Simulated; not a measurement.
System: C5H10N, charge -1, multiplicity 1. It need not be the lowest isomer of its formula. Whether it binds its extra electron was not tested at this geometry. 
Structure (B3LYP-D3(BJ)/def2-TZVP minimum search):
```
C
N 1 1.4080
H 2 1.0252 1 107.37
H 1 1.1366 2 116.08 3 54.89
C 1 1.5478 4 105.06 2 -123.72
H 5 1.0923 1 111.28 4 49.42
H 5 1.0948 6 107.36 1 -115.31
C 5 1.5456 6 112.96 7 -123.19
H 8 1.0945 5 112.34 6 -12.50
H 8 1.0951 9 106.29 5 -121.83
C 8 1.5553 9 110.82 10 -119.92
H 11 1.0949 8 109.66 9 -20.38
H 11 1.0955 12 106.68 8 -121.74
C 11 1.5308 12 109.79 13 -124.28
H 14 1.0949 11 113.53 12 40.94
H 14 1.0967 15 107.94 11 -124.18
```
Charge -1, spin multiplicity 1.

Basis-set convergence of Hartree-Fock and MP2 correlation energies (hartree) with the program. Correlated levels leave the core frozen unless marked. No spin-orbit coupling. No relativistic terms.

```json
[
 {"basis": "aug-cc-pVDZ", "functions": "228", "E(HF)": "-249.56064", "E(corr, MP2)": "-0.94277"},
 {"basis": "aug-cc-pVTZ", "functions": "506", "E(HF)": "…", "E(corr, MP2)": "…"}
]
```

Task: Some entries are withheld; supply them.

Result: 
- aug-cc-pVTZ, E(HF): -249.61550
- aug-cc-pVTZ, E(corr, MP2): -1.12070
